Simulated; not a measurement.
The gradient vanishes at this geometry of SiCH2 (point group Cs).

```xyz
4

Si    -0.7022     0.0000    -0.9971
C     -0.5714     0.0000     1.0242
H      0.7804     0.0000    -1.3655
H      0.4931     0.0000     1.3384
```
Charge 0, spin multiplicity 1.

Q: A frequency calculation with frozen-core CCSD(T)/def2-TZVP, restricted as run follows. What does it show?

A: First-order saddle, 1795i cm⁻¹. Modes (cm⁻¹): 1795i, 548, 686, 878, 2022, 2956. The lowest imaginary mode moves mainly H4, H3. Stepping along it and relaxing lowers the energy by 70.5 kcal/mol: the network is kept, and the end is a trans-bent chain H–Si–C–H, SMILES C#[SiH] (that point against this one: C–Si 1.66 against 2.03 Å; H–Si 1.48 against 1.53 Å; sorted bond angles differing by up to 40°; H–C–Si–H torsions 180° against 0°), and the point group is then Cs (minimum). Another start of this set ends 35.2 kcal/mol lower than the final point (C=[Si]; C2v). The log notes that the restricted HF determinant, a minimum among restricted ones, is lowered by spin polarisation, as is common in HF with low-lying triplets, stretched bonds or diradicals. The multiplicity was held at 1; other spin states were not compared, and one may lie lower. At the end point: The T1 diagnostic is 0.059, a warning sign for a single-reference method. So large a drop along so stiff a mode may mean that the electronic configuration changes on the way.
